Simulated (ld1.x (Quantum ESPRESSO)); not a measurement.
Pseudopotential generation for Np (Z = 93): RRKJ, PBE, fully relativistic.

Np, norm-conserving RRKJ (Kleinman–Bylander form), made with ld1.x (Quantum ESPRESSO) 7.5 (PBE, fully relativistic). Core [Xe] 4f14 5d10, reference 5f3 6s2 6p6 6d2 7s2 7p0. Waves: 6s (bound): rc 2.00 bohr; 6d (bound): rc 3.20 bohr; 5f (bound): rc 1.60 bohr; 6p (bound): rc 1.70 bohr. Local part: the p channel. Core correction: none. rho0 = 0.005.

Open shells are filled in proportion to 2j + 1 (rel_dist='average').

Occupied shells without a wave of their own: 7s. They enter only through the test configuration that unscreens the potential.

All-electron outer shells of the reference configuration (PBE, scalar-relativistic, ld1.x):

| shell | level (eV) | outermost node (bohr) | outermost maximum (bohr) |
| --- | --- | --- | --- |
| 5p | -222.07 | 0.40 | 0.69 |
| 5d | -109.09 | 0.42 | 0.77 |
| 6s | -52.85 | 0.76 | 1.31 |
| 6p | -26.14 | 0.87 | 1.56 |
| 5f | -7.48 | 0.43 | 1.00 |
| 7s | -4.68 | 1.69 | 3.29 |
| 6d | -3.07 | 1.04 | 2.24 |
| 7p | -1.21 | 2.12 | 4.73 |

Problem. Does the generator finish with these settings?

Solution. Yes, a potential is produced.

Problem. Tests: 5f4 6s2 6p6 6d1 7s2 7p0; 5f4 6s2 6p6 6d1 7s1 7p0; 5f4 6s2 6p6 6d1 7s0 7p0; 5f4 6s1 6p6 6d1 7s2 7p0; 5f5 6s2 6p6 6d1 7s0 7p0; 5f3 6s2 6p6 6d1 7s2 7p0; 5f4 6s2 6p6 6d1 7s1.5 7p0. Which has the largest error in its energy relative to the reference configuration, and how large is it?

Solution. 5f4 6s2 6p6 6d1 7s0 7p0, with -398 meV (all-electron minus pseudo) on +16.06 eV.

An occupied level of the Bessel-basis test differs from the generator's by 1.29 Ry, so cutoffs and ghosts were not judged. The potential misses its own reference levels by up to 7.2 eV, so it is not fit for use.

Timing: the run behind this took 3.5 s of wall time on one thread (processor not recorded).
